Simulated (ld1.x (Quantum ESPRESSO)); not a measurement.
## Pseudopotential generation for Cs (Z = 55): PAW, PW91, scalar-relativistic.

ld1.x (Quantum ESPRESSO) 7.5 was run on this input:

```
&input
   title='Cs', zed=55., rel=1, dft='PW91', iswitch=3,
   config='[Xe] 5d1 6s0 6p0',
   nld=3, rlderiv=4.85, eminld=-2.0, emaxld=5.0, deld=0.02
 /
 &inputp
   pseudotype=3, lpaw=.true., tm=.true., lloc=-2, rcloc=3.25,
   nlcc=.true., new_core_ps=.true., rcore=3.80,
   which_augfun='PSQ', rmatch_augfun_nc=.true.,
   file_pseudopw='Cs.UPF', file_wfcaegen='ae.wfc', file_wfcncgen='nc.wfc', file_beta='beta', file_chi='chi', file_wfcusgen='us.wfc'
 /
6
6S  1  0   0.00   0.00  3.35  3.65  0.0
6S  1  0   0.00   3.25  3.35  3.65  0.0
6P  2  1   0.00   0.00  3.30  4.05  0.0
6P  2  1   0.00   4.95  3.30  4.05  0.0
5D  3  2   1.00   0.00  3.40  4.45  0.0
5D  3  2   0.00   0.90  3.40  4.45  0.0
 &test
   configts(1)='5d1 6s0 6p0'
 /
```

Command:

```bash
ld1.x < Cs.in > Cs.out
```

Output (shortened: banner, matrices, multipoles, cross overlaps and the repeated all-electron block are left out):

```
[... start of the log left out ...]

     --------------------- Generating PAW atomic setup --------------------

      Generating local potential from pseudized AE potential:
      Matching radius rcloc =   3.2500
      Enforcing V''(0)=0 (lloc=-2)

      Local pseudo, rcloc= 3.214 Estimated cut-off energy=     3.13 Ry

      Computing core charge for nlcc:

       r > 3.83 : true rho core
      Core charge pseudized with two Bessel functions
      Integrated core pseudo-charge :   4.85
      Wfc-us  6S rcutus= 3.642  Estimated cut-off energy=     8.98 Ry
      Wfc-us  6S rcutus= 3.642  Estimated cut-off energy=     8.03 Ry
      Wfc-us  6P rcutus= 4.026  Estimated cut-off energy=    10.17 Ry
      Wfc-us  6P rcutus= 4.026  Estimated cut-off energy=     6.13 Ry
      Wfc-us  5D rcutus= 4.449  Estimated cut-off energy=     5.65 Ry
      Wfc-us  5D rcutus= 4.449  Estimated cut-off energy=    11.12 Ry

     Required augmentation: PSQ   radius:    4.450000
      Problem with multipole  4  1:  6  2 l3=  3      0.0000215
      Problem with multipole  5  2:  6  2 l3=  4     -0.0000132
      Problem with multipole  6  2:  6  2 l3=  2      0.0000626
      Problem with multipole  6  2:  6  2 l3=  4      0.0007151

     Q pseudized with Bessel functions
     Expected ecutrho=      38.9757 due to l1=  2   l2=  2

 %%%%%%%%%%%%%%%%%%%%%%%%%%%%%%%%%%%%%%%%%%%%%%%%%%%%%%%%%%%%%%%%%%%%%%%%%%%%%%
     Error in routine new_paw_hamiltonian (1):
     negative rho
 %%%%%%%%%%%%%%%%%%%%%%%%%%%%%%%%%%%%%%%%%%%%%%%%%%%%%%%%%%%%%%%%%%%%%%%%%%%%%%

     stopping ...
```

The run stopped because the spherical valence density built from the smooth waves and the augmentation charge turned negative at some radius.

The run took about 0.21 s on one core of a shared server CPU.
